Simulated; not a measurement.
Reactions of CH7InN2 (`N[CH2][InH][NH2]`).

Isolated molecules relaxed with PBE0-D4/def2-TZVP; ΔE leaves out vibrations. CCSD(T)/CBS is the MP2 limit (def2-TZVPP, def2-QZVPP) plus CCSD(T) − MP2 in def2-TZVPP, frozen cores. This one scheme is used for every species. DFT in def2-TZVPP. def2 core potentials past Kr. For In outer-core shells are correlated without core-valence functions, which leaves a few kJ/mol of doubt a bond. Each species was taken in one conformer, which may not be the lowest.

```
                                               reaction  CCSD(T)/CBS(def2) (kJ/mol)
  `N[CH2][InH][NH2]` + NH₃ → `[NH2][InH][NH2]` + CH₃NH₂                         -46
`N[CH2][InH][NH2]` + `CCF` → `C[CH2][InH][NH2]` + `NCF`                         -46
 `N[CH2][InH][NH2]` + `N#CO` → `N#COCN` + `[NH2][InH2]`                           ?
     `N[CH2][InH][NH2]` + `PS` → `NCSP` + `[NH2][InH2]`                          -8
       `N[CH2][InH][NH2]` + H₂ → `[NH2][InH2]` + CH₃NH₂                         -53
```

Task: Fill in the missing values. (Estimate.)

Result: Computed: `N[CH2][InH][NH2]` + `N#CO` → `N#COCN` + `[NH2][InH2]`: -1.6 kJ/mol.

Largest T1 diagnostic: 0.016, for `[NH2][InH2]`.

Wall-clock times of runs on species here (2 to 12 atoms): PBE0-D4/def2-TZVPP single point (13 runs), 0.05 to 5.5 s each; PBE0-D4/def2-TZVP vibrational analysis (12 runs), 0.15 s to 4.3 min each. They ran on 2 to 4 threads of various AMD EPYC, Arm Neoverse and Intel Xeon processors (where recorded). Some hosts were shared with other jobs. The program was a development build.
